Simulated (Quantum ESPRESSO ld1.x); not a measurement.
Problem. Successive ionisation energies (eV) of one element, from differences of total energies of ions in their ground configurations, starting at charge 44: 2135.8, 2211.0, 2602.4, 2673.0, 2744.0, 2815.3, 2886.9, 2975.8, 3049.6, 3123.7, 3198.2, 3273.0, 3686.9, 3760.5, 3833.2, 3924.5, 3999.4, 4073.4, 4537.9, 4622.1, 7472.8, 7642.2. Method: scalar-relativistic Kohn-Sham, LDA (Slater exchange, Perdew-Zunger correlation), spin-polarised, spherical densities, point nucleus; open shells are filled with parallel spins first; computed with ld1.x of Quantum ESPRESSO 7.5. Which element is it?

Solution. Uranium (Z = 92). The first species listed is U44+ in [Kr] 4d10 4f2, the last U65+ in [Ar] 3d9.

Time and hardware: 23 timed runs behind this took 0.61 to 0.96 s of wall time each (median 0.73 s), on one thread (processor not recorded).
